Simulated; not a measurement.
Reactions of C₂H₇BZn (`B[CH](C)[ZnH]`).

Isolated molecules relaxed with PBE0-D4/def2-TZVP; ΔE leaves out vibrations. CBS: MP2 limit from def2 TZ/QZ plus the TZ coupled-cluster correction, frozen cores. This one scheme is used for every species, atoms too. Open shells (•) are unrestricted, without spin–orbit coupling. Spin–orbit coupling would lower the free atoms: a little for B, C. Scalar relativity is left out up to krypton. One conformer a species, not always the lowest.

```csv
reaction,HF/CBS(def2) (eV),CCSD(T)/CBS(def2) (eV)
`B[CH](C)[ZnH]` + `[CH3][Al]([CH3])[CH2]F` → `B[CH2][Al]([CH3])[CH3]` + `C[CH](F)[ZnH]`,-0.19,-0.13
`B[CH](C)[ZnH]` + H–F → `C[CH](F)[ZnH]` + BH₃,1.16,1.67
`B[CH](C)[ZnH]` → B• + 2 C• + 7 H• + Zn (atom),29.24,38.08
`B[CH](C)[ZnH]` + `CSC=N` → `BN=CSC` + `C[CH2][ZnH]`,-0.65,-0.57
`B[CH](C)[ZnH]` + `CCC(C)=O` → `CC[C](=O)[ZnH]` + `BC(C)C`,0.79,0.93
```

Largest T1 diagnostic: 0.017, for Zn (atom).

Wall times of runs on species here: PBE0-D4/def2-TZVP vibrational analysis (7 runs), 1.2 s to 5.3 min each. They ran on 2 to 4 threads of Arm Neoverse V2 or Intel Xeon at 2.8 GHz (where recorded). Some shared hosts; development build.
